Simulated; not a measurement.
All-electron atom: Mc I in [Rn] 5f14 6d10 7p3 7d2 (a chosen configuration; the ground configuration is not known). Method: scalar-relativistic Kohn-Sham, Wu-Cohen GGA, spin-polarised, spherical densities, finite nucleus; open shells are filled with parallel spins first (spin-orbit coupling, left out, can overturn this in heavy ions); Fermi nuclear charge, rms radius 6.1 fm (estimated from 0.836 A^(1/3) + 0.57 fm); computed with a radial shooting solver on a logarithmic mesh with Libxc functionals.

X-ray form factor f0, the Fourier transform of the density (f0(0) = 115):

sin(theta)/lambda (1/angstrom)  f0 (electrons)
0.05                                   112.736
0.1                                    108.274
0.15                                   103.359
0.2                                     98.250
0.25                                    93.124
0.3                                     88.130
0.4                                     78.894
0.5                                     70.955
0.6                                     64.302
0.8                                     53.906
1                                       46.118
1.25                                    38.915
1.5                                     33.655
2                                       25.927

Cost: the calculation behind this took 0.5 s of wall time on one thread (processor not recorded).
